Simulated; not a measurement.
System: C4H10Zn, charge 0, multiplicity 1. 
Geometry from a B3LYP-D3(BJ)/def2-TZVP optimisation:
SMILES: C[CH2][Zn][CH2]C
```xyz
15

Zn    -0.3638    -0.1415    -0.0001
C     -0.3895    -0.0641     1.9702
C      0.9475     0.3107     2.6262
H     -0.7266    -1.0380     2.3391
H     -1.1645     0.6496     2.2674
H      0.8731     0.3374     3.7181
H      1.7367    -0.4028     2.3772
H      1.2958     1.2955     2.3057
C     -0.3290    -0.2155    -1.9705
C      0.9102     0.4121    -2.6254
H     -1.2354     0.2746    -2.3399
H     -0.4177    -1.2652    -2.2680
H      0.8742     0.3425    -3.7174
H      1.0095     1.4713    -2.3761
H      1.8322    -0.0785    -2.3044
```

Basis-set convergence of Hartree-Fock and CCSD(T) correlation energies (hartree) with the program. Valence correlation only, unless marked. No spin-orbit coupling. Frozen are the shells of the preceding noble gas and the d and f shells that filled before the atom's block. Non-relativistic.

```csv
basis,functions,E(HF),"E(corr, CCSD(T))"
def2-SVP,137,-1934.71074,-0.96317
def2-TZVPP,328,-1935.12310,-1.27928
def2-QZVPP,628,-1935.17190,-1.35306
```

Extrapolating the two largest sets (X = 3 and 4) as X^-3: E(corr) = (64·(-1.35306) - 27·(-1.27928))/37 = -1.4069 Eh, an estimate of the basis-set limit. The largest set recovers 96.2 % of it, the smallest 68.5 %.
